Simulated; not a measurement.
Results of a calculation; reference values are marked as such.
Valence configurations of Bh2+ (all share [Rn]). Level of theory: scalar-relativistic Kohn-Sham, LDA (Slater exchange, Perdew-Wang correlation), spin-polarised, spherical densities, finite nucleus; open shells are filled with parallel spins first (spin-orbit coupling, left out, can overturn this in heavy ions); Fermi nuclear charge, rms radius 5.97 fm (estimated from 0.836 A^(1/3) + 0.57 fm) (a radial shooting solver on a logarithmic mesh with Libxc functionals). Energies are relative to 5f14 6d4 7s1; eigenvalues in eV for spin up.

valence	E (eV)	moment (Bohr magnetons)	e(5f)	e(6d)	e(7p)	e(7s)
5f14 6d4 7s1	0.000	5	-55.246	-22.937	-	-24.101
5f14 6d3 7s2	1.121	3	-57.339	-23.922	-	-24.551
5f14 6d3 7s1 7p1	9.122	5	-59.210	-25.682	-15.935	-26.128
5f14 6d4 7p1	9.763	5	-57.172	-24.445	-15.433	-
5f13.5 6d4 7s1 7p0.5	21.134	6	-60.417	-25.129	-15.384	-25.520
5f13.5 6d5 7p0.5	21.723	6	-58.369	-23.866	-14.855	-
5f13.5 6d3 7s1 7p1.5	31.544	6	-64.436	-27.897	-16.803	-27.508
5f13 6d4 7s2	36.190	5	-63.804	-25.605	-	-25.357
5f13 6d4.5 7s1 7p0.5	38.843	7	-63.618	-25.926	-15.549	-25.888
5f13 6d4 7s1 7p1	44.201	7	-65.648	-27.344	-16.285	-26.907

NIST lists [Rn] 5f14 6d4 7s1 as the ground configuration; this level of theory agrees among the configurations tried. The energies are those of spherical high-spin densities, not of single terms.

Run times: 10 timed runs behind this took 0.33 to 0.35 s of wall time each (median 0.34 s), on one thread (processor not recorded).
